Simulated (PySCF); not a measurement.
# Structure elucidation problem

The spectra below were simulated for a compound C₆H₁₀O₃Si.

¹H NMR (300 MHz, computed): δ 3.89 (m, 1H), 2.12 (br s, 1H), 2.05 (br s, 1H), 1.31 (m, 1H), 1.15 (m, 1H), 1.02 (m, 1H), 0.82 (m, 1H), 0.03 (s, 3H).

¹³C{¹H} NMR (computed): δ 89.9 (C), 70.9 (CH), 57.3 (CH), 19.0 (CH2), 11.2 (CH), -3.9 (CH3).

Theoretical values (PySCF): PBE0/pcSseg-1 with gauge-including orbitals, geometry: GFN2-xTB. No solvent model, rapidly exchanging positions averaged, a single conformation, non-relativistic Hamiltonian.

Scale: TMS for ¹H, ¹³C (reference shieldings calculated alike).

**Question.** Choose the structure that fits.
A. C[SiH](C)/C=C/C(=O)OC=O
B. C#C[C@@H]1C[C@H]1O[Si](C)(O)O
C. CC(=O)[C@@H]1C[C@]1([SiH3])OC=O
D. CO[SiH](OC)c1ccco1

**Answer.** B. 

- The formula gives 3 degrees of unsaturation (1 ring in the answer).
- 6 carbon signals for 6 carbons: no two carbons are equivalent.
- Carbon types of the structure: 1 × C, 3 × CH, 1 × CH2, 1 × CH3, leaving 2 H on heteroatoms.
- δC 89.9: alkyne carbon; sp carbons lie upfield of alkene carbons because the cylindrical π system leaves one tensor component strongly shielded.
- δC 70.9: terminal alkyne carbon; the triple bond shields along its axis, which puts it between sp3 and sp2 carbons.
- δH 3.89, 1.31, 1.02, 0.82: hydrogen on a three-membered-ring carbon.
- δH 2.12, 2.05: hydrogen on an oxygen bonded to Si; exchangeable; this is the value without hydrogen bonding to other molecules.
- δH 1.15: hydrogen on a terminal alkyne carbon; it lies on the axis of the triple bond, in its shielding cone.

The others: CC(=O)[C@@H]1C[C@]1([SiH3])OC=O has carbons computed at 205.1, 170.7, 56.7, 36.0, 33.8, 21.5, with a different DEPT pattern; C[SiH](C)/C=C/C(=O)OC=O would give 5 carbon signals, not 6; CO[SiH](OC)c1ccco1 would give 5 carbon signals, not 6.

The OH or NH signal is concentration- and solvent-dependent in practice; the value given is the gas-phase one. Shifts are as computed. Against solution values, carbons near 30 ppm lie about +3 ppm off and those near 130 ppm about +5 ppm. Of 1211 compounds with measured shifts, 218 miss one by over three times the rms of a fit or turn the order of signals round; such compounds aren't used in these exercises. Multiplicities follow the n + 1 count of equivalent neighbours, as no J values were calculated; m marks all less simple cases, F and P coupling included.

Cost: 4 timed runs behind this (PBE0/pcSseg-1 NMR shielding; inputs of 20 atoms) needed 54 s to 2 min of wall time each, on one thread of various Arm Neoverse and Intel Xeon processors. The hosts were shared with other jobs, which can slow a run.
